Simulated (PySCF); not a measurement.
F2GaH3OS, neutral, multiplicity 1. Atoms are numbered in the order given.

```xyz
8

Ga     0.4257     0.1833    -0.2072
F      0.9970     1.5404     0.7435
F      1.1991    -1.3662     0.1028
O     -0.2641     0.4607    -1.8283
H     -0.1675     1.3702    -2.1288
S     -1.7062    -0.6031     0.9289
H     -2.2398    -0.8235    -0.2954
H     -1.1441    -1.8329     0.9958
```
Charge 0, spin multiplicity 1.

The structure is a stationary point at PBE0-D3(BJ)/def2-SVP. Other conformers were not sampled.

Level of theory: PBE0-D3(BJ)/def2-SVP in PySCF 2.14.0.

Frequencies are harmonic and unscaled.

Computed vibrational spectrum:
| mode | ν (cm⁻¹) | IR (km/mol) | Raman (Å⁴/amu) | depolarisation | moving atoms (share of kinetic energy) |
|---|---|---|---|---|---|
| 1 | 59 | 6.1 | 0.4 | 0.74 | O 35 %, H 27 %, F 18 %, S 13 % |
| 2 | 99 | 4.1 | 0.5 | 0.73 | F 62 %, S 20 %, H 9 % |
| 3 | 126 | 8.7 | 0.4 | 0.70 | H 63 %, F 15 %, S 11 %, O 11 % |
| 4 | 172 | 25.8 | 0.9 | 0.71 | O 38 %, F 29 %, H 15 %, Ga 12 % |
| 5 | 181 | 20.1 | 0.5 | 0.30 | F 33 %, H 25 %, S 17 %, Ga 16 %, O 9 % |
| 6 | 194 | 26.8 | 0.8 | 0.21 | F 40 %, S 35 %, Ga 12 %, H 10 % |
| 7 | 213 | 54.0 | 1.3 | 0.65 | F 38 %, Ga 28 %, O 18 %, H 14 % |
| 8 | 244 | 131.7 | 0.7 | 0.50 | H 58 %, Ga 16 %, S 14 %, F 8 % |
| 9 | 444 | 62.9 | 5.6 | 0.67 | H 87 %, S 8 % |
| 10 | 490 | 5.7 | 7.5 | 0.75 | H 93 % |
| 11 | 649 | 19.0 | 10.8 | 0.01 | F 68 %, O 29 % |
| 12 | 722 | 76.2 | 1.3 | 0.56 | F 66 %, Ga 26 % |
| 13 | 735 | 104.6 | 1.5 | 0.46 | O 47 %, Ga 27 %, F 25 % |
| 14 | 825 | 84.3 | 1.4 | 0.73 | H 90 % |
| 15 | 1182 | 0.1 | 16.3 | 0.74 | H 97 % |
| 16 | 2697 | 18.7 | 102.2 | 0.09 | H 97 % |
| 17 | 2719 | 21.4 | 63.9 | 0.75 | H 97 % |
| 18 | 3915 | 78.3 | 104.9 | 0.25 | H 94 % |
